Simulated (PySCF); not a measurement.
Isomers of C6H6O2, mass 110.037 u with the commonest isotopes. Method used: PBE0-D3(BJ)/def2-SVP geometry optimisation, gas phase in PySCF. One conformer each, none proved a minimum here; rigid rotors.

Question: Order these by rotational constant B, largest first.
A. `[CH3:1][C:2](=[O:3])[c:4]1[cH:5][cH:6][o:7][cH:8]1` with C1–C2–C4–C5 1°
B. `[CH:1]#[C:2][CH2:3][C:4](=[CH2:5])[O:6][CH:7]=[O:8]` with C2–C3–C4–C5 117°, C3–C4–O6–C7 174°, C4–O6–C7–O8 2°
C. `[OH:1][c:2]1[cH:3][cH:4][cH:5][cH:6][c:7]1[OH:8]` with H–O1–C2–C3 180°, C6–C7–O8–H 0°
D. `[CH:1]#[C:2]/[CH:3]=[CH:4]\[O:5][CH2:6][CH:7]=[O:8]` with C3–C4–O5–C6 180°, C4–O5–C6–C7 -178°, O5–C6–C7–O8 179°
E. `[CH3:1][C:2](=[O:3])[c:4]1[cH:5][cH:6][cH:7][o:8]1` with C1–C2–C4–C5 180° (2-acetylfuran)
F. `[OH:1][c:2]1[cH:3][cH:4][cH:5][c:6]([OH:7])[cH:8]1` with H–O1–C2–C3 0°, C5–C6–O7–H 0° (resorcinol)
G. `[OH:1][c:2]1[cH:3][cH:4][c:5]([OH:6])[cH:7][cH:8]1` with H–O1–C2–C3 0°, C4–C5–O6–H 180°
H. `Cc1cccc(=O)o1`

Answer: C (2250 MHz), H (2037 MHz), F (1838 MHz), E (1641 MHz), A (1544 MHz), G (1486 MHz), B (1272 MHz), D (858.5 MHz).

Question: Order these by rotational constant A, smallest first.
A. `[OH:1][c:2]1[cH:3][cH:4][cH:5][c:6]([OH:7])[cH:8]1` with H–O1–C2–C3 0°, C5–C6–O7–H 0° (resorcinol)
B. `[CH:1]#[C:2][CH2:3][C:4](=[CH2:5])[O:6][CH:7]=[O:8]` with C2–C3–C4–C5 117°, C3–C4–O6–C7 174°, C4–O6–C7–O8 2°
C. `[CH:1]#[C:2]/[CH:3]=[CH:4]\[O:5][CH2:6][CH:7]=[O:8]` with C3–C4–O5–C6 180°, C4–O5–C6–C7 -178°, O5–C6–C7–O8 179°
D. `c1(=O)oc(C)ccc1`
E. `[OH:1][c:2]1[cH:3][cH:4][c:5]([OH:6])[cH:7][cH:8]1` with H–O1–C2–C3 0°, C4–C5–O6–H 180° (hydroquinone)
F. `[OH:1][c:2]1[cH:3][cH:4][cH:5][cH:6][c:7]1[OH:8]` with H–O1–C2–C3 180°, C6–C7–O8–H 0° (pyrocatechol)
G. `[CH3:1][C:2](=[O:3])[c:4]1[cH:5][cH:6][cH:7][o:8]1` with C1–C2–C4–C5 180°

Answer: F (3429 MHz), D (3613 MHz), A (3785 MHz), B (4072 MHz), G (4876 MHz), C (5436 MHz), E (5640 MHz).

Question: Order these by dipole moment, largest first.
A. `[CH3:1][C:2](=[O:3])[c:4]1[cH:5][cH:6][cH:7][o:8]1` with C1–C2–C4–C5 180°
B. `[CH3:1][C:2](=[O:3])[c:4]1[cH:5][cH:6][o:7][cH:8]1` with C1–C2–C4–C5 1°
C. `c1cc(oc(c1)C)=O`
D. `[OH:1][c:2]1[cH:3][cH:4][cH:5][cH:6][c:7]1[OH:8]` with H–O1–C2–C3 180°, C6–C7–O8–H 0°
E. `[CH:1]#[C:2]/[CH:3]=[CH:4]\[O:5][CH2:6][CH:7]=[O:8]` with C3–C4–O5–C6 180°, C4–O5–C6–C7 -178°, O5–C6–C7–O8 179°
F. `[OH:1][c:2]1[cH:3][cH:4][c:5]([OH:6])[cH:7][cH:8]1` with H–O1–C2–C3 0°, C4–C5–O6–H 180° (hydroquinone)
G. `[OH:1][c:2]1[cH:3][cH:4][cH:5][c:6]([OH:7])[cH:8]1` with H–O1–C2–C3 0°, C5–C6–O7–H 0° (resorcinol)
H. `[CH:1]#[C:2][CH2:3][C:4](=[CH2:5])[O:6][CH:7]=[O:8]` with C2–C3–C4–C5 117°, C3–C4–O6–C7 174°, C4–O6–C7–O8 2°

Answer: C (4.61 D), A (3.15 D), B (3.02 D), D (2.54 D), G (2.13 D), E (1.89 D), H (1.63 D), F (0.00 D).

```csv
SMILES,point group,Ia (u·Å²),Ib (u·Å²),Ic (u·Å²),κ,μa (D),μb (D),μc (D)
Cc1cccc(=O)o1,–,139.88,248.10,384.82,-0.37,3.74,2.70,0.01
Oc1ccccc1O,Cs,147.36,224.59,371.95,-0.14,0.38,2.51,0.01
C#CCC(=C)OC=O,C1,124.12,397.38,470.26,-0.87,1.30,0.05,0.98
Oc1cccc(O)c1,C2v,133.53,274.89,408.42,-0.53,0.00,2.13,0.01
CC(=O)c1ccco1,Cs,103.65,307.99,408.50,-0.78,2.56,1.84,0.00
CC(=O)c1ccoc1,Cs,102.16,327.31,426.29,-0.81,1.51,2.62,0.01
C#C/C=C\OCC=O,near Cs,92.96,588.70,678.41,-0.95,0.62,1.79,0.02
Oc1ccc(O)cc1,C2h,89.60,340.04,429.64,-0.86,0.00,0.00,0.00
```

Timing: 8 timed runs behind this (PBE0-D3(BJ)/def2-SVP geometry optimisation; inputs of 14 atoms) needed 40 s to 2.1 min of wall time each (median 49 s), on one thread of Arm Neoverse V1 or Intel Xeon 6975P-C (where recorded). Some hosts were shared with other jobs, which can slow a run.
